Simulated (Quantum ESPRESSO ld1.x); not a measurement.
Values are calculated unless marked as measured or tabulated.
Species: Ra2+. Configuration: [Xe] 4f14 5d10 6s1 6p6 6d1 (not the ground configuration).

Level of theory: scalar-relativistic Kohn-Sham, exchange-only LDA, spin-polarised, spherical densities, point nucleus; open shells are filled with parallel spins first (ld1.x of Quantum ESPRESSO 7.5).

Energy parts (eV):
part                  energy
total              -678935.6
kinetic             785559.5
electron-nucleus  -1707486.9
Hartree             254250.9
exchange            -11259.2

Orbitals (lengths in bohr, moments of r in powers of bohr; r(90%) holds 90 % of the orbital's charge):
[
 {"orbital": "1s up", "occ.": "1", "eigenvalue (eV)": "-104180", "r(90%)": "0.0268"},
 {"orbital": "1s down", "occ.": "1", "eigenvalue (eV)": "-104179", "r(90%)": "0.0268"},
 {"orbital": "2s up", "occ.": "1", "eigenvalue (eV)": "-19159.2", "r(90%)": "0.0954"},
 {"orbital": "2s down", "occ.": "1", "eigenvalue (eV)": "-19159.1", "r(90%)": "0.0954"},
 {"orbital": "2p up", "occ.": "3", "eigenvalue (eV)": "-16144.2", "r(90%)": "0.0922"},
 {"orbital": "2p down", "occ.": "3", "eigenvalue (eV)": "-16144.2", "r(90%)": "0.0922"},
 {"orbital": "3s up", "occ.": "1", "eigenvalue (eV)": "-4763.61", "r(90%)": "0.232"},
 {"orbital": "3s down", "occ.": "1", "eigenvalue (eV)": "-4763.56", "r(90%)": "0.232"},
 {"orbital": "3p up", "occ.": "3", "eigenvalue (eV)": "-3917.15", "r(90%)": "0.241"},
 {"orbital": "3p down", "occ.": "3", "eigenvalue (eV)": "-3917.11", "r(90%)": "0.241"},
 {"orbital": "3d up", "occ.": "5", "eigenvalue (eV)": "-3132.97", "r(90%)": "0.227"},
 {"orbital": "3d down", "occ.": "5", "eigenvalue (eV)": "-3132.93", "r(90%)": "0.227"},
 {"orbital": "4s up", "occ.": "1", "eigenvalue (eV)": "-1179.44", "r(90%)": "0.492"},
 {"orbital": "4s down", "occ.": "1", "eigenvalue (eV)": "-1179.37", "r(90%)": "0.492"},
 {"orbital": "4p up", "occ.": "3", "eigenvalue (eV)": "-902.581", "r(90%)": "0.533"},
 {"orbital": "4p down", "occ.": "3", "eigenvalue (eV)": "-902.505", "r(90%)": "0.533"},
 {"orbital": "4d up", "occ.": "5", "eigenvalue (eV)": "-607.429", "r(90%)": "0.570"},
 {"orbital": "4d down", "occ.": "5", "eigenvalue (eV)": "-607.345", "r(90%)": "0.570"},
 {"orbital": "4f up", "occ.": "7", "eigenvalue (eV)": "-288.188", "r(90%)": "0.606"},
 {"orbital": "4f down", "occ.": "7", "eigenvalue (eV)": "-288.101", "r(90%)": "0.606"},
 {"orbital": "5s up", "occ.": "1", "eigenvalue (eV)": "-258.072", "r(90%)": "1.03"},
 {"orbital": "5s down", "occ.": "1", "eigenvalue (eV)": "-257.876", "r(90%)": "1.03"},
 {"orbital": "5p up", "occ.": "3", "eigenvalue (eV)": "-175.119", "r(90%)": "1.18"},
 {"orbital": "5p down", "occ.": "3", "eigenvalue (eV)": "-174.867", "r(90%)": "1.18"},
 {"orbital": "5d up", "occ.": "5", "eigenvalue (eV)": "-84.7244", "r(90%)": "1.46"},
 {"orbital": "5d down", "occ.": "5", "eigenvalue (eV)": "-84.2861", "r(90%)": "1.45"},
 {"orbital": "6s up", "occ.": "1", "eigenvalue (eV)": "-49.9289", "r(90%)": "2.34"},
 {"orbital": "6s down", "occ.": "0", "eigenvalue (eV)": "-48.7783", "r(90%)": "2.34"},
 {"orbital": "6p up", "occ.": "3", "eigenvalue (eV)": "-30.6761", "r(90%)": "2.91"},
 {"orbital": "6p down", "occ.": "3", "eigenvalue (eV)": "-29.4456", "r(90%)": "2.91"},
 {"orbital": "6d up", "occ.": "1", "eigenvalue (eV)": "-12.7725", "r(90%)": "4.55"},
 {"orbital": "6d down", "occ.": "0", "eigenvalue (eV)": "-11.5335", "r(90%)": "4.57"}
]

The highest occupied level is 6d up at -12.773 eV. The configuration is held as typed, so some empty levels lie below it. Spin moment in Bohr magnetons: 2. Summed over all electrons, <r^2> = 64.14 bohr^2, which gives a Langevin (diamagnetic) susceptibility term of -50.8 x 10^-6 cm^3/mol. The density falls to 0.001 e/bohr^3 at r = 4.26 bohr.

Cost: the run behind this took 1.6 s on one thread (processor not recorded).
